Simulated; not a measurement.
All-electron atom: Bh in [Rn] 5f14 6d4.5 7s2 7p0.5 (fractional occupations, a model configuration). Method: Dirac Kohn-Sham, BLYP, spin-unpolarised, spherical densities, point nucleus; open shells are shared between the two j in proportion to 2j + 1; computed with a radial shooting solver on a logarithmic mesh with Libxc functionals.

Radial electron density D(r) = 4 pi r^2 rho(r):

| r (bohr) | D(r) (e/bohr) |
|---|---|
| 0.002955 | 145.5 |
| 0.004135 | 171.9 |
| 0.005787 | 185.5 |
| 0.008097 | 180.5 |
| 0.01133 | 163.5 |
| 0.01586 | 158.4 |
| 0.02219 | 184.1 |
| 0.03105 | 213.7 |
| 0.04345 | 198.1 |
| 0.0608 | 177.1 |
| 0.08508 | 210.5 |
| 0.1181 | 193.7 |
| 0.1653 | 146.1 |
| 0.2313 | 166.2 |
| 0.3236 | 104.6 |
| 0.4528 | 64.19 |
| 0.6337 | 59.14 |
| 0.8867 | 33.88 |
| 1.241 | 16.56 |
| 1.736 | 7.025 |
| 2.43 | 3.104 |
| 3.373 | 1.266 |
| 4.72 | 0.3320 |
| 6.605 | 0.06455 |
| 9.242 | 0.01172 |
| 12.93 | 0.001372 |

D(r) has 5 maxima, at r = 0.00627, 0.0331, 0.0952, 0.228, 0.523 bohr, and minima at 0.0144, 0.0584, 0.165, 0.456 bohr, inside which lie 2.19, 10.64, 30.34, 63.73 electrons.

The run behind this needed 0.25 s of wall time on one thread (processor not recorded).
